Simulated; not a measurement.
# Nudged elastic band run: B$_{16}$H$_{2}$N$_{17}$

The input (input.yaml):

```yaml
crystal:
  lattice:
    - [10.04, 0.0, 0.0]
    - [-5.02, 8.694895, 0.0]
    - [0.0, 0.0, 11.0]
  atoms:
    - { symbol: B, position: [0.00648141, -0.00056733, 0.08424057] }
    - { symbol: "N", position: [0.17305963, 0.08285278, 0.08238073] }
    - { symbol: B, position: [0.00655966, 0.25121037, 0.08717922] }
    - { symbol: "N", position: [0.17335206, 0.33302057, 0.0775853] }
    - { symbol: B, position: [0.0063159, 0.49858701, 0.08765123] }
    - { symbol: "N", position: [0.17317159, 0.58296054, 0.07829989] }
    - { symbol: B, position: [0.00604968, 0.74883255, 0.08453483] }
    - { symbol: "N", position: [0.17299718, 0.83284073, 0.08285597] }
    - { symbol: B, position: [0.2562214, -0.00056138, 0.08429411] }
    - { symbol: "N", position: [0.42304257, 0.08275557, 0.08928451] }
    - { symbol: B, position: [0.25660617, 0.24987228, 0.07852544] }
    - { symbol: "N", position: [0.4229768, 0.33301566, 0.07784769] }
    - { symbol: B, position: [0.25630239, 0.49959958, 0.07654905] }
    - { symbol: "N", position: [0.42318493, 0.58308094, 0.07559163] }
    - { symbol: B, position: [0.2556666, 0.74891909, 0.07936759] }
    - { symbol: "N", position: [0.42260284, 0.83249414, 0.07928488] }
    - { symbol: B, position: [0.50455618, -0.00186102, 0.08848806] }
    - { symbol: "N", position: [0.671719, 0.08016333, 0.09679559], spin: 0.17 }
    - { symbol: B, position: [0.50794727, 0.25123888, 0.08757439] }
    - { symbol: "N", position: [0.67190504, 0.33416119, 0.09703253] }
    - { symbol: B, position: [0.50656594, 0.49958444, 0.07683572] }
    - { symbol: "N", position: [0.67305954, 0.58295351, 0.07859043] }
    - { symbol: B, position: [0.50622452, 0.74915602, 0.07763302] }
    - { symbol: "N", position: [0.67318512, 0.83248988, 0.07927292] }
    - { symbol: B, position: [0.75688222, -0.00184706, 0.08832229] }
    - { symbol: "N", position: [0.92298313, 0.08274506, 0.08917026] }
    - { symbol: B, position: [0.75752685, 0.25162808, 0.12992119] }
    - { symbol: "N", position: [0.92554678, 0.33414461, 0.0964781] }
    - { symbol: B, position: [0.75555303, 0.49859658, 0.08814066] }
    - { symbol: "N", position: [0.92306408, 0.58284102, 0.08910775] }
    - { symbol: B, position: [0.75653518, 0.74890841, 0.07946472] }
    - { symbol: "N", position: [0.9231192, 0.8328394, 0.08289121] }
    - { symbol: "N", position: [0.74177885, 0.21955947, 0.2755645], spin: 0.16 }
    - { symbol: H, position: [0.80011129, 0.16980653, 0.31222315] }
    - { symbol: H, position: [0.63407449, 0.17055855, 0.31283937] }
magnetization:
  spin_polarized: true
basis:
  ecutwfc: 420.0
kpoints:
  mp_grid: { grid: [1, 1, 1] }
hamiltonian:
  xc: pbe
scf:
  occupations: { method: gaussian, width: 0.02 }
  lower_state_search: "off"
neb:
  images: 2
  f_tol: 0.05
  max_iterations: 23
  order_check: false
  final_atoms:
    - { symbol: B, position: [0.00716036, 0.00212427, 0.08516992] }
    - { symbol: "N", position: [0.17373371, 0.08567434, 0.08328412] }
    - { symbol: B, position: [0.00696154, 0.2539871, 0.09151683] }
    - { symbol: "N", position: [0.17372702, 0.33570279, 0.07996927] }
    - { symbol: B, position: [0.00742652, 0.50242269, 0.0872077] }
    - { symbol: "N", position: [0.17387996, 0.58566919, 0.07310657] }
    - { symbol: B, position: [0.00731805, 0.75184003, 0.08312157] }
    - { symbol: "N", position: [0.17403965, 0.83603891, 0.07702165] }
    - { symbol: B, position: [0.256312, 0.00195261, 0.08269109] }
    - { symbol: "N", position: [0.42317702, 0.08476798, 0.09159397] }
    - { symbol: B, position: [0.25707842, 0.25267294, 0.08199368] }
    - { symbol: "N", position: [0.42391995, 0.33580956, 0.08391854] }
    - { symbol: B, position: [0.25670916, 0.5022662, 0.07449839] }
    - { symbol: "N", position: [0.42346745, 0.58576937, 0.07287746] }
    - { symbol: B, position: [0.25556479, 0.75129484, 0.07305171] }
    - { symbol: "N", position: [0.42292354, 0.8349824, 0.07475216] }
    - { symbol: B, position: [0.50106728, -0.00209272, 0.09241207] }
    - { symbol: "N", position: [0.66902142, 0.07624632, 0.11687991] }
    - { symbol: B, position: [0.50801022, 0.25328939, 0.09401879] }
    - { symbol: "N", position: [0.6717625, 0.335101, 0.1059348] }
    - { symbol: B, position: [0.50738781, 0.50300072, 0.07969199] }
    - { symbol: "N", position: [0.67255812, 0.58669571, 0.08383628] }
    - { symbol: B, position: [0.50673498, 0.75147681, 0.07473422] }
    - { symbol: "N", position: [0.67385059, 0.83511639, 0.07718162] }
    - { symbol: B, position: [0.75906088, -0.0020465, 0.09447494] }
    - { symbol: "N", position: [0.92356533, 0.08531063, 0.09181063] }
    - { symbol: B, position: [0.76103151, 0.25779352, 0.13564089] }
    - { symbol: "N", position: [0.92658224, 0.33801593, 0.10019176] }
    - { symbol: B, position: [0.75716904, 0.50488827, 0.11617092] }
    - { symbol: "N", position: [0.92624155, 0.58729301, 0.09089813] }
    - { symbol: B, position: [0.75716428, 0.7514417, 0.0800389] }
    - { symbol: "N", position: [0.92386507, 0.83559637, 0.08370178] }
    - { symbol: "N", position: [0.71608669, 0.15152841, 0.24486516] }
    - { symbol: H, position: [0.75764849, 0.51198859, 0.23822675] }
    - { symbol: H, position: [0.61405645, 0.13159862, 0.28260675] }
```

Launched with:

```bash
$ dft run input.yaml --threads 2 --pin off --max-ram 5120MiB --backend cpu --events-out ev --progress --plain --runs-dir out
```

Output, in part (warnings, iteration lines):

```
NEB end point (image 0): max|allowed force component| = 2.867e-2 eV/Å (the criterion of neb.relax_end_points is 1.000e-2)
NEB end point (image 3): max|allowed force component| = 2.281e-2 eV/Å (the criterion of neb.relax_end_points is 1.000e-2)
NEB iter   1: max|band force component| = 1.417e1 eV/Å  barrier→ = 4.3241 eV  barrier← = 0.8336 eV  Δτ_max = 0.1932 Å  (61 SCF iters)
NEB iter   2: max|band force component| = 1.487e0 eV/Å  barrier→ = 3.9230 eV  barrier← = 0.4324 eV  Δτ_max = 0.1946 Å  (26 SCF iters)
NEB iter   3: max|band force component| = 1.533e0 eV/Å  barrier→ = 3.7073 eV  barrier← = 0.2167 eV  Δτ_max = 0.0992 Å  (26 SCF iters)
NEB iter   4: max|band force component| = 7.939e-1 eV/Å  barrier→ = 3.6377 eV  barrier← = 0.1472 eV  Δτ_max = 0.1051 Å  (23 SCF iters)
NEB iter   5: max|band force component| = 5.910e-1 eV/Å  barrier→ = 3.6012 eV  barrier← = 0.1107 eV  Δτ_max = 0.1012 Å  (22 SCF iters)
NEB iter   6: max|band force component| = 3.825e-1 eV/Å  barrier→ = 3.5761 eV  barrier← = 0.0856 eV  CI = image 2  Δτ_max = 0.1026 Å  (20 SCF iters)
NEB iter   7: max|band force component| = 2.120e-1 eV/Å  barrier→ = 3.5567 eV  barrier← = 0.0662 eV  CI = image 2  Δτ_max = 0.0997 Å  (20 SCF iters)
NEB iter   8: max|band force component| = 1.507e-1 eV/Å  barrier→ = 3.5412 eV  barrier← = 0.0507 eV  CI = image 2  Δτ_max = 0.0999 Å  (19 SCF iters)
NEB iter   9: max|band force component| = 1.416e-1 eV/Å  barrier→ = 3.5295 eV  barrier← = 0.0390 eV  CI = image 2  Δτ_max = 0.0997 Å  (19 SCF iters)
NEB iter  10: max|band force component| = 1.077e-1 eV/Å  barrier→ = 3.5199 eV  barrier← = 0.0293 eV  CI = image 2  Δτ_max = 0.0998 Å  (19 SCF iters)
NEB iter  11: max|band force component| = 1.748e-1 eV/Å  barrier→ = 3.5133 eV  barrier← = 0.0228 eV  CI = image 2  Δτ_max = 0.0500 Å  (19 SCF iters)
NEB iter  12: max|band force component| = 4.419e-1 eV/Å  barrier→ = 3.5108 eV  barrier← = 0.0203 eV  CI = image 2  Δτ_max = 0.0250 Å  (18 SCF iters)
NEB iter  13: max|band force component| = 5.690e-2 eV/Å  barrier→ = 3.5099 eV  barrier← = 0.0194 eV  CI = image 2  Δτ_max = 0.0500 Å  (17 SCF iters)
NEB iter  14: max|band force component| = 7.949e-2 eV/Å  barrier→ = 3.5096 eV  barrier← = 0.0190 eV  CI = image 2  Δτ_max = 0.0501 Å  (17 SCF iters)
NEB iter  15: max|band force component| = 1.246e-1 eV/Å  barrier→ = 3.5130 eV  barrier← = 0.0225 eV  CI = image 2  Δτ_max = 0.0500 Å  (16 SCF iters)
NEB iter  16: max|band force component| = 1.288e-1 eV/Å  barrier→ = 3.5126 eV  barrier← = 0.0220 eV  CI = image 2  Δτ_max = 0.0998 Å  (16 SCF iters)
NEB iter  17: max|band force component| = 1.259e-1 eV/Å  barrier→ = 3.5122 eV  barrier← = 0.0217 eV  CI = image 2  Δτ_max = 0.1993 Å  (18 SCF iters)
NEB iter  18: max|band force component| = 1.165e-1 eV/Å  barrier→ = 3.5129 eV  barrier← = 0.0224 eV  CI = image 2  Δτ_max = 0.1994 Å  (18 SCF iters)
NEB iter  19: max|band force component| = 3.189e-1 eV/Å  barrier→ = 3.5132 eV  barrier← = 0.0226 eV  CI = image 2  Δτ_max = 0.0999 Å  (19 SCF iters)
NEB iter  20: max|band force component| = 6.889e-1 eV/Å  barrier→ = 3.5142 eV  barrier← = 0.0237 eV  CI = image 2  Δτ_max = 0.0506 Å  (17 SCF iters)
NEB iter  21: max|band force component| = 1.385e-1 eV/Å  barrier→ = 3.5154 eV  barrier← = 0.0248 eV  CI = image 2  Δτ_max = 0.1000 Å  (17 SCF iters)
NEB iter  22: max|band force component| = 1.468e-1 eV/Å  barrier→ = 3.5188 eV  barrier← = 0.0283 eV  CI = image 2  Δτ_max = 0.0999 Å  (17 SCF iters)
NEB iter  23: max|band force component| = 1.591e-1 eV/Å  barrier→ = 3.5219 eV  barrier← = 0.0313 eV  CI = image 2  Δτ_max = 0.1999 Å  (16 SCF iters)
Error: NEB band did not converge after 23 iterations: max|band force component| = 1.59e-1 eV/Å (threshold 5.0e-2); raise `neb.max_iterations` in a new run, which can start from the last band evaluated (`neb.initial_path`, with `crystal.atoms` and `neb.final_atoms` set to its first and last images), …
```

The run ended unconverged. The band didn't meet its force threshold, so its energies are provisional: the largest band force was still 0.16 eV/Å, and over the last iterations the top stayed at 3.52 eV. Neighbouring images lie up to 2.1 Å apart, so the band is torn or far too coarse. So few images can step over the top or miss a turn of the path. Limits of this set-up: coarse k mesh, slab without dipole correction.

Final band (atoms are numbered from 1 in the order of the input):

```
image  path coordinate (Å)  energy (eV)  N33–H34 (Å)  N18–N33 (Å)
    0                 0.00         0.00         1.02         2.31
    1                 2.05         0.00         1.02         2.55
    2                 4.11         3.52         3.37         1.56
    3                 5.19         3.49         3.43         1.56
```

The run took 16 min on 2 CPU threads of a shared host.
